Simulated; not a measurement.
**Ligand exchange: BH(CH3)F + GaH2(SH) → BH(CH3)(SH) + GaH2F**

Species: BH(CH3)F, singlet; GaH2(SH), singlet; BH(CH3)(SH), singlet; GaH2F `[F][GaH2]`, singlet. The partners trade F for SH: B–F and Ga–SH bonds give way to B–SH and Ga–F.

Shapes, held fixed at every level: PBE0-D4/def2-TZVP. Flexible molecules stand in one conformer, not always the lowest. Programs: an electronic-structure code. The zero-point and thermal change to 298 K, harmonic and unscaled (PBE0-D4/def2-TZVP), is -0.5 kJ/mol.

Question: Estimate ΔH(298 K) of this reaction.

Answer: The highest level, CCSD(T)/def2-TZVPP, gives ΔH(298 K) = +57.9 kJ/mol; the levels span +53.4 to +64.2. The column of differences is taken from that level and isn't an error. No measured value is set beside it here. Relativity is left out for Ga unless named. Correlated rows may include outer-core shells of Ga, which these sets cover unevenly. Core time is wall time times threads, on shared x86 and Arm servers, and rough.

| level | kind | ΔH(298 K) (kJ/mol) | less CCSD(T)/def2-TZVPP | core time (sum over the molecules) |
| --- | --- | --- | --- | --- |
| SPW92/def2-TZVPP | LDA | +59.9 | +2.0 | 7.2 s |
| PBE-D4/def2-TZVPP | GGA | +53.4 | -4.5 | 15 s |
| BHLYP-D4/def2-TZVPP | global hybrid | +64.2 | +6.3 | 15 s |
| PBE0-D4/def2-TZVPP | global hybrid | +58.6 | +0.7 | 16 s |
| B2PLYP/def2-TZVPP | double hybrid | +57.4 | -0.5 | 24 s |
| CCSD/def2-SVP | coupled cluster or CI | +57.9 | 0.0 | – |
| CCSD(T)/def2-TZVPP | coupled cluster or CI | +57.9 | 0.0 | 1.7 min |

Time and hardware: 32 timed runs behind this (inputs of 4 to 8 atoms) needed 0.65 to 62 s of wall time each (median 2.2 s), on 2 threads of AMD EPYC 7R13 (where recorded). Among them: CCSD(T)/def2-SVP single point (4 runs), 0.85 to 2.3 s each; PBE0-D4/def2-TZVP vibrational analysis (4 runs), 27 to 62 s each. This isn't a like-for-like benchmark. Some hosts were shared, and the program was a development build.
